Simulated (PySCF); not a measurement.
Species: C₄H₇BrO₂.
Numbering: `[CH3:1][O:2][C@H:3]([CH3:4])[C:5](=[O:6])[Br:7]` (hydrogens: H8, H9, H10 on C1; H11 on C3; H12, H13, H14 on C4)

Structure used (PBE0-D3(BJ)/def2-SVP), in Å, numbered top down from 1:
```xyz
14
C4H7BrO2 angstrom
C      1.8610    0.0486   -0.8114
O      0.5848   -0.5313   -0.7758
C     -0.2100   -0.1566    0.2939
C     -1.4212   -1.0742    0.3339
C     -0.6563    1.3003    0.1581
O     -0.5700    1.9889   -0.7923
Br    -1.4368    1.9832    1.8434
H      1.8200    1.1319   -1.0183
H      2.4169   -0.4398   -1.6225
H      2.4053   -0.1134    0.1386
H      0.3401   -0.2180    1.2562
H     -1.9845   -0.9853   -0.6058
H     -2.0782   -0.8321    1.1786
H     -1.0687   -2.1098    0.4320
```

All values: PBE0/pcSseg-1 and CAM-B3LYP/def2-SVPD (PySCF, non-relativistic), on one gas-phase PBE0-D3(BJ)/def2-SVP geometry that isn't relaxed in the solvent. The solvent is an IEF-PCM continuum (Bondi radii, 1.10 Å for H, scaled by 1.2). The model holds no explicit solvent molecules, cavitation or dispersion. Spin–orbit coupling is left out although an atom past zinc is present.

Gas phase at PBE0/pcSseg-1: HOMO -7.90 eV, LUMO -1.27 eV, dipole 2.48 D.

Problem. What does the continuum do to the energy, the frontier levels and the dipole at PBE0/pcSseg-1 in benzene and dichloromethane?

Solution. 
```
        solvent      ε  E(solvent) − E(gas) (kcal/mol)  polarisation term (kcal/mol)  distortion of the solute (kcal/mol)  HOMO (eV)  LUMO (eV)  dipole (D)
        benzene  2.271                           -2.19                         -2.32                                 0.13      -7.86      -1.26        2.76
dichloromethane   8.93                           -4.21                         -4.70                                 0.49      -7.84      -1.27        3.03
```

The polarisation term is half the interaction of the solute with the surface charges that it induces; the rest is the cost of distorting the solute's density. The sum is the electrostatic part of solvation alone. From benzene to dichloromethane the lowering changes by a factor 1.92, Onsager's factor (ε − 1)/(2ε + 1) by 1.83 and ε itself by 3.9.

Problem. Which radius a makes the point-dipole formula ΔE = −[(ε − 1)/(2ε + 1)]·μ²/a³ give the value in dichloromethane, with the gas-phase dipole?

Solution. μ = 0.976 au and |ΔE| = 0.00671 Eh give a = 2.07 Å; the farthest nucleus lies 3.07 Å from the centroid of the nuclei, so such a sphere wouldn't even hold the nuclei. The formula assumes a rigid point dipole at the centre of a sphere.

Problem. Give the dipole vector in the frame of the coordinates (D, pointing from negative to positive charge), gas and dichloromethane.

Solution. Gas (1.33, -1.94, 0.79), solvent (1.59, -2.33, 1.13). Its length changes by +22 % and its direction by 3°.

Problem. Which IAO charges (PBE0/pcSseg-1) respond most in benzene (means over atoms taken as equivalent)?

Solution. 
```csv
atoms,environment,gas (e),solvent (e),change
O6,carbonyl oxygen,-0.307,-0.318,-0.011
H11,methine hydrogen,+0.137,+0.144,+0.007
O2,ether oxygen,-0.366,-0.373,-0.007
C5,acyl halide carbon,+0.313,+0.319,+0.006
Br7,bromine bonded to C,-0.114,-0.118,-0.004
H8/H9/H10,methyl hydrogen,+0.139,+0.142,+0.003
C1,methoxy carbon,-0.204,-0.207,-0.003
H12/H13/H14,methyl hydrogen,+0.158,+0.160,+0.002
```

Gas phase at CAM-B3LYP/def2-SVPD: HOMO -9.34 eV, LUMO -0.23 eV, dipole 2.46 D.

Problem. What does the continuum do to the energy, the frontier levels and the dipole at CAM-B3LYP/def2-SVPD in benzene?

Solution. 
```
solvent      ε  E(solvent) − E(gas) (kcal/mol)  polarisation term (kcal/mol)  distortion of the solute (kcal/mol)  HOMO (eV)  LUMO (eV)  dipole (D)
benzene  2.271                           -2.27                         -2.42                                 0.15      -9.29      -0.20        2.78
```

Problem. How does the static polarisability (CAM-B3LYP/def2-SVPD, frozen core, with the continuum's full static response) change?

Solution. 
```csv
medium,isotropic (au),principal values (au),⟨r²⟩ of the electrons (bohr²)
gas,80.1,"66.7, 74.7, 98.8",1326.7
benzene,91.3,"75.8, 85.0, 113.0",1326.7
```

The isotropic value in benzene is 1.14 times the gas-phase one; no cavity-field correction is applied. ⟨r²⟩ is taken about the centre of nuclear charge.

Wall times with 14 atoms in the input: PBE0/pcSseg-1 NMR shielding (3 runs), 25 to 27 s each; TDDFT CAM-B3LYP/def2-SVPD (2 runs), 54 s to 7 min each. They ran on one thread of Arm Neoverse V2. The times give a sense of scale, and aren't a controlled comparison. The hosts were shared with other jobs.
